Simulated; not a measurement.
Input (B3LYP-D3(BJ)/def2-TZVP):

Input:
```yaml
crystal:
  periodic: [false, false, false]
  atoms:
    - {symbol: C, position_ang: [0.10995481, 0.90217505, 0.07396299]}
    - {symbol: C, position_ang: [-0.67484381, -0.33597959, 0.05828822]}
    - {symbol: C, position_ang: [0.93503604, -0.16115737, 0.04284674]}
    - {symbol: O, position_ang: [1.89826693, -0.85550299, 0.08897289]}
    - {symbol: H, position_ang: [0.00885766, 1.81898869, -0.46277784]}
    - {symbol: H, position_ang: [-1.32826103, -0.56815498, -0.77552936]}
    - {symbol: H, position_ang: [-0.93812186, -0.84358083, 0.97656285]}
basis:
  gaussian:
    orbitals: def2-TZVP
hamiltonian:
  xc: b3lyp
  dispersion: d3bj
magnetization: {spin_polarized: true, initial_magnetization: 1}
relax: {f_tol: 0.002, max_steps: 150}
```

Output:

```
WARN dft: RAYON_NUM_THREADS=4 ignored (pool sized by the plan → 4); use --threads N
Functional definition: B3LYP
integrals: 0.04 GiB planned
823 factors; their error is unknown
mean field: 0.61 GiB planned
mean field evaluation 1: about -5199.4338 eV, gradient 3.8e1 eV
mean field evaluation 2: about -5197.1242 eV, gradient 4.5e1 eV
mean field evaluation 4: about -5205.3784 eV, gradient 3.7e0 eV
mean field evaluation 8: about -5205.4303 eV, gradient 3.5e-1 eV
mean field evaluation 16: about -5205.4307 eV, gradient 4.1e-4 eV
mean field -5205.43073205 eV, -191.2960510353 hartree, gradient 9.9e-6 eV, S^2 0.759451; 0 other end points of the search recorded, 0 dependent functions left out
the calculation of the forces begins
reference -5205.43095159 eV, -191.2960591031 hartree; 15, 14 occupied and 127, 128 virtual orbitals, 823 factors
relax step   1: F+E_penalty+E_count = -5205.61574595 eV  Δ(F+E_penalty+E_count) = +0.000e0 eV  max|allowed force component| = 5.814e-1 eV/Å  Δτ_max = 0.0000 Å  (36 SCF iters, accepted)
these checks for a lower state are left out or cut short: starts, cluster_reference, orbital_swaps, neighbouring_geometries, increment
integrals: 0.04 GiB planned
823 factors; their error is unknown
mean field: 0.61 GiB planned
mean field -5205.45121321 eV, -191.2968037041 hartree, gradient 1.7e-5 eV, S^2 0.759068; 0 other end points of the search recorded, 0 dependent functions left out
the calculation of the forces begins
reference -5205.45143278 eV, -191.2968117731 hartree; 15, 14 occupied and 127, 128 virtual orbitals, 823 factors
relax step   2: F+E_penalty+E_count = -5205.63595997 eV  Δ(F+E_penalty+E_count) = -2.021e-2 eV  max|allowed force component| = 5.426e-1 eV/Å  Δτ_max = 0.0172 Å  (40 SCF iters, accepted)
these checks for a lower state are left out or cut short: starts, cluster_reference, orbital_swaps, neighbouring_geometries, increment
integrals: 0.04 GiB planned
823 factors; their error is unknown
mean field: 0.61 GiB planned
mean field evaluation 32: about -5205.4796 eV, gradient 3.3e-1 eV
mean field -5205.48017064 eV, -191.2978678700 hartree, gradient 2.4e-5 eV, S^2 0.757975; 0 other end points of the search recorded, 0 dependent functions left out
the calculation of the forces begins
reference -5205.48039055 eV, -191.2978759513 hartree; 15, 14 occupied and 127, 128 virtual orbitals, 823 factors
relax step   3: F+E_penalty+E_count = -5205.66428808 eV  Δ(F+E_penalty+E_count) = -2.833e-2 eV  max|allowed force component| = 9.800e-1 eV/Å  Δτ_max = 0.0430 Å  (42 SCF iters, accepted)
these checks for a lower state are left out or cut short: starts, cluster_reference, orbital_swaps, neighbouring_geometries, increment
integrals: 0.04 GiB planned
823 factors; their error is unknown
mean field: 0.61 GiB planned
mean field -5205.58737018 eV, -191.3018073801 hartree, gradient 1.5e-5 eV, S^2 0.757455; 0 other end points of the search recorded, 0 dependent functions left out
the calculation of the forces begins
reference -5205.58758960 eV, -191.3018154438 hartree; 15, 14 occupied and 127, 128 virtual orbitals, 823 factors
relax step   4: F+E_penalty+E_count = -5205.77036995 eV  Δ(F+E_penalty+E_count) = -1.061e-1 eV  max|allowed force component| = 1.967e0 eV/Å  Δτ_max = 0.1144 Å  (44 SCF iters, accepted)
these checks for a lower state are left out or cut short: starts, cluster_reference, orbital_swaps, neighbouring_geometries, increment
integrals: 0.04 GiB planned
823 factors; their error is unknown
mean field: 0.60 GiB planned
mean field -5205.72099925 eV, -191.3067181580 hartree, gradient 1.6e-5 eV, S^2 0.765174; 0 other end points of the search recorded, 0 dependent functions left out
the calculation of the forces begins
reference -5205.72122153 eV, -191.3067263266 hartree; 15, 14 occupied and 127, 128 virtual orbitals, 823 factors
relax step   5: F+E_penalty+E_count = -5205.91208479 eV  Δ(F+E_penalty+E_count) = -1.417e-1 eV  max|allowed force component| = 3.141e0 eV/Å  Δτ_max = 0.1872 Å  (43 SCF iters, accepted)
these checks for a lower state are left out or cut short: starts, cluster_reference, orbital_swaps, neighbouring_geometries, increment
integrals: 0.04 GiB planned
823 factors; their error is unknown
[...]
mean field: 0.60 GiB planned
mean field -5205.98242017 eV, -191.3163251996 hartree, gradient 1.3e-5 eV, S^2 0.768569; 0 other end points of the search recorded, 0 dependent functions left out
the calculation of the forces begins
reference -5205.98264300 eV, -191.3163333884 hartree; 15, 14 occupied and 127, 128 virtual orbitals, 823 factors
relax step   6: F+E_penalty+E_count = -5206.17234040 eV  Δ(F+E_penalty+E_count) = -2.603e-1 eV  max|allowed force component| = 4.375e0 eV/Å  Δτ_max = 0.1946 Å  (43 SCF iters, accepted)
these checks for a lower state are left out or cut short: starts, cluster_reference, orbital_swaps, neighbouring_geometries, increment
integrals: 0.04 GiB planned
823 factors; their error is unknown
mean field: 0.60 GiB planned
mean field evaluation 64: about -5206.2828 eV, gradient 6.7e-1 eV
mean field -5206.29624312 eV, -191.3278579805 hartree, gradient 6.7e-5 eV, S^2 0.769225; 0 other end points of the search recorded, 0 dependent functions left out
the calculation of the forces begins
reference -5206.29646534 eV, -191.3278661466 hartree; 15, 14 occupied and 127, 128 virtual orbitals, 823 factors
relax step   7: F+E_penalty+E_count = -5206.48336553 eV  Δ(F+E_penalty+E_count) = -3.110e-1 eV  max|allowed force component| = 3.668e0 eV/Å  Δτ_max = 0.1954 Å  (44 SCF iters, accepted)
these checks for a lower state are left out or cut short: starts, cluster_reference, orbital_swaps, neighbouring_geometries, increment
integrals: 0.04 GiB planned
823 factors; their error is unknown
mean field: 0.60 GiB planned
mean field -5206.61304769 eV, -191.3395003334 hartree, gradient 8.9e-6 eV, S^2 0.766127; 0 other end points of the search recorded, 0 dependent functions left out
the calculation of the forces begins
reference -5206.61326670 eV, -191.3395083822 hartree; 15, 14 occupied and 127, 128 virtual orbitals, 823 factors
relax step   8: F+E_penalty+E_count = -5206.80096473 eV  Δ(F+E_penalty+E_count) = -3.176e-1 eV  max|allowed force component| = 1.437e0 eV/Å  Δτ_max = 0.2000 Å  (44 SCF iters, accepted)
these checks for a lower state are left out or cut short: starts, cluster_reference, orbital_swaps, neighbouring_geometries, increment
integrals: 0.04 GiB planned
823 factors; their error is unknown
mean field: 0.60 GiB planned
mean field -5206.73546641 eV, -191.3439991384 hartree, gradient 8.8e-6 eV, S^2 0.764992; 0 other end points of the search recorded, 0 dependent functions left out
the calculation of the forces begins
reference -5206.73568262 eV, -191.3440070840 hartree; 15, 14 occupied and 127, 128 virtual orbitals, 823 factors
relax step   9: F+E_penalty+E_count = -5206.92227854 eV  Δ(F+E_penalty+E_count) = -1.213e-1 eV  max|allowed force component| = 7.966e-1 eV/Å  Δτ_max = 0.2000 Å  (44 SCF iters, accepted)
these checks for a lower state are left out or cut short: starts, cluster_reference, orbital_swaps, neighbouring_geometries, increment
integrals: 0.04 GiB planned
823 factors; their error is unknown
mean field: 0.60 GiB planned
mean field -5206.76202664 eV, -191.3449752089 hartree, gradient 7.2e-5 eV, S^2 0.764060; 0 other end points of the search recorded, 0 dependent functions left out
the calculation of the forces begins
reference -5206.76224436 eV, -191.3449832101 hartree; 15, 14 occupied and 127, 128 virtual orbitals, 823 factors
relax step  10: F+E_penalty+E_count = -5206.94913440 eV  Δ(F+E_penalty+E_count) = -2.686e-2 eV  max|allowed force component| = 8.661e-1 eV/Å  Δτ_max = 0.1454 Å  (39 SCF iters, accepted)
these checks for a lower state are left out or cut short: starts, cluster_reference, orbital_swaps, neighbouring_geometries, increment
integrals: 0.04 GiB planned
823 factors; their error is unknown
mean field: 0.60 GiB planned
mean field evaluation 96: about -5206.7779 eV, gradient 2.8e-1 eV
mean field -5206.77814041 eV, -191.3455673792 hartree, gradient 7.0e-6 eV, S^2 0.764078; 0 other end points of the search recorded, 0 dependent functions left out
the calculation of the forces begins
reference -5206.77835772 eV, -191.3455753651 hartree; 15, 14 occupied and 127, 128 virtual orbitals, 823 factors
relax step  11: F+E_penalty+E_count = -5206.96485475 eV  Δ(F+E_penalty+E_count) = -1.572e-2 eV  max|allowed force component| = 2.150e-1 eV/Å  Δτ_max = 0.0217 Å  (43 SCF iters, accepted)
these checks for a lower state are left out or cut short: starts, cluster_reference, orbital_swaps, neighbouring_geometries, increment
integrals: 0.04 GiB planned
823 factors; their error is unknown
mean field: 0.60 GiB planned
mean field -5206.77933056 eV, -191.3456111162 hartree, gradient 5.1e-5 eV, S^2 0.763782; 0 other end points of the search recorded, 0 dependent functions left out
the calculation of the forces begins
reference -5206.77954810 eV, -191.3456191107 hartree; 15, 14 occupied and 127, 128 virtual orbitals, 823 factors
relax step  12: F+E_penalty+E_count = -5206.96586264 eV  Δ(F+E_penalty+E_count) = -1.008e-3 eV  max|allowed force component| = 1.972e-1 eV/Å  Δτ_max = 0.0546 Å  (37 SCF iters, accepted)
these checks for a lower state are left out or cut short: starts, cluster_reference, orbital_swaps, neighbouring_geometries, increment
integrals: 0.04 GiB planned
823 factors; their error is unknown
mean field: 0.60 GiB planned
mean field -5206.78614686 eV, -191.3458616108 hartree, gradient 5.5e-5 eV, S^2 0.763550; 0 other end points of the search recorded, 0 dependent functions left out
the calculation of the forces begins
reference -5206.78636416 eV, -191.3458695962 hartree; 15, 14 occupied and 127, 128 virtual orbitals, 823 factors
relax step  13: F+E_penalty+E_count = -5206.97275690 eV  Δ(F+E_penalty+E_count) = -6.894e-3 eV  max|allowed force component| = 5.655e-2 eV/Å  Δτ_max = 0.0479 Å  (38 SCF iters, accepted)
these checks for a lower state are left out or cut short: starts, cluster_reference, orbital_swaps, neighbouring_geometries, increment
integrals: 0.04 GiB planned
823 factors; their error is unknown
mean field: 0.60 GiB planned
mean field -5206.78632363 eV, -191.3458681068 hartree, gradient 2.6e-5 eV, S^2 0.763514; 0 other end points of the search recorded, 0 dependent functions left out
the calculation of the forces begins
reference -5206.78654091 eV, -191.3458760916 hartree; 15, 14 occupied and 127, 128 virtual orbitals, 823 factors
relax step  14: F+E_penalty+E_count = -5206.97294537 eV  Δ(F+E_penalty+E_count) = -1.885e-4 eV  max|allowed force component| = 2.012e-2 eV/Å  Δτ_max = 0.0057 Å  (38 SCF iters, accepted)
these checks for a lower state are left out or cut short: starts, cluster_reference, orbital_swaps, neighbouring_geometries, increment
integrals: 0.04 GiB planned
823 factors; their error is unknown
mean field: 0.60 GiB planned
mean field evaluation 128: about -5206.7864 eV, gradient 2.0e-5 eV
mean field -5206.78639913 eV, -191.3458708814 hartree, gradient 2.0e-5 eV, S^2 0.763503; 0 other end points of the search recorded, 0 dependent functions left out
the calculation of the forces begins
reference -5206.78661643 eV, -191.3458788670 hartree; 15, 14 occupied and 127, 128 virtual orbitals, 823 factors
relax step  15: F+E_penalty+E_count = -5206.97298436 eV  Δ(F+E_penalty+E_count) = -3.899e-5 eV  max|allowed force component| = 1.217e-2 eV/Å  Δτ_max = 0.0047 Å  (37 SCF iters, accepted)
these checks for a lower state are left out or cut short: starts, cluster_reference, orbital_swaps, neighbouring_geometries, increment
integrals: 0.04 GiB planned
823 factors; their error is unknown
mean field: 0.60 GiB planned
mean field -5206.78645164 eV, -191.3458728111 hartree, gradient 1.6e-5 eV, S^2 0.763514; 0 other end points of the search recorded, 0 dependent functions left out
the calculation of the forces begins
reference -5206.78666894 eV, -191.3458807969 hartree; 15, 14 occupied and 127, 128 virtual orbitals, 823 factors
relax step  16: F+E_penalty+E_count = -5206.97301298 eV  Δ(F+E_penalty+E_count) = -2.861e-5 eV  max|allowed force component| = 4.362e-3 eV/Å  Δτ_max = 0.0026 Å  (40 SCF iters, accepted)
these checks for a lower state are left out or cut short: starts, cluster_reference, orbital_swaps, neighbouring_geometries, increment
integrals: 0.04 GiB planned
823 factors; their error is unknown
mean field: 0.60 GiB planned
mean field -5206.78645416 eV, -191.3458729036 hartree, gradient 1.6e-5 eV, S^2 0.763516; 0 other end points of the search recorded, 0 dependent functions left out
the calculation of the forces begins
reference -5206.78667146 eV, -191.3458808894 hartree; 15, 14 occupied and 127, 128 virtual orbitals, 823 factors
relax step  17: F+E_penalty+E_count = -5206.97301337 eV  Δ(F+E_penalty+E_count) = -3.923e-7 eV  max|allowed force component| = 8.534e-4 eV/Å  Δτ_max = 0.0003 Å  (39 SCF iters, accepted)
integrals: 0.04 GiB planned
823 factors; their error is unknown
mean field: 0.60 GiB planned
mean field evaluation 160: about -5206.7862 eV, gradient 2.8e-1 eV
mean field -5206.78645416 eV, -191.3458729036 hartree, gradient 1.6e-5 eV, S^2 0.763516; 3 other end points of the search recorded, 0 dependent functions left out
the calculation of the forces begins
reference -5206.78667146 eV, -191.3458808894 hartree; 15, 14 occupied and 127, 128 virtual orbitals, 823 factors
Total energy: -5206.97323067 eV, -191.3527368140 hartree
Atom 0 at     0.148960     0.392111    -0.200475 Å, force    -0.000853    -0.000268     0.000067 eV/Å
Atom 1 at    -1.051514    -0.295255     0.049949 Å, force     0.000532     0.000141    -0.000137 eV/Å
Atom 2 at     1.374611    -0.015461     0.145005 Å, force     0.000209    -0.000162     0.000096 eV/Å
Atom 3 at     2.444673    -0.359448     0.440163 Å, force    -0.000008     0.000094    -0.000034 eV/Å
Atom 4 at     0.143348     1.346090    -0.718072 Å, force     0.000021    -0.000012     0.000017 eV/Å
Atom 5 at    -1.984679     0.132876    -0.277103 Å, force     0.000168    -0.000052     0.000100 eV/Å
Atom 6 at    -1.064509    -1.244126     0.562858 Å, force    -0.000069     0.000259    -0.000108 eV/Å
Dipole moment:    -0.174075     0.148764    -0.098340 e Å
```
